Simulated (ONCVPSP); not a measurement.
## Building the ONCV potential for tantalum (PW91, scalar-relativistic).

Ta (Z = 73), optimised norm-conserving Vanderbilt (ONCV), made with ONCVPSP 4.0.1 (PW91, scalar-relativistic). Core [Kr] 4d10 4f14, reference 5s2 5p6 5d3 6s2. Waves: 5s+6s: rc 1.95 bohr, ncon 4, nbas 8, qcut 5.8 1/bohr, 2 projectors; 5p: rc 2.15 bohr, ncon 4, nbas 8, qcut 6.9 1/bohr, 2 projectors, debl 2.6 Ha; 5d: rc 2.50 bohr, ncon 4, nbas 9, qcut 5.8 1/bohr, 2 projectors, debl 1.8 Ha. Local part: polynomial inside 1.55 bohr (lpopt 5, dvloc0 2 Ha). Core correction: Teter function, fcfact 5.75, rcfact 1.45.

All-electron outer shells of the reference configuration (PW91, scalar-relativistic, ld1.x):

```
shell  level (eV)  outermost node (bohr)  outermost maximum (bohr)
   5s      -73.06                   0.54                      0.98
   5p      -39.45                   0.58                      1.13
   4f      -24.76                      –                      0.44
   6s       -5.49                   1.32                      2.78
   5d       -3.64                   0.65                      1.58
```

What the tests gave:

```json
{"Cutoffs needed": "12 Ha and 15 Ha (the cutoffs (Ha) at which the residual kinetic energy of the hardest occupied pseudo-wave falls to 1 and 0.1 mHa per electron)", "Ghost test": "no bound ghost flagged; GHOST(+) flagged for d at 37.6 eV", "Largest excitation error": "-226 meV (all-electron minus pseudo) for 5s2 5p5 5d3 6s2, out of 4 test configurations", "rms error of d²Exc/dni dnj": "7.45 mHa without and 1.59 mHa with the model core"}
```

Generation and tests took about 4 s on one core of a shared server CPU.
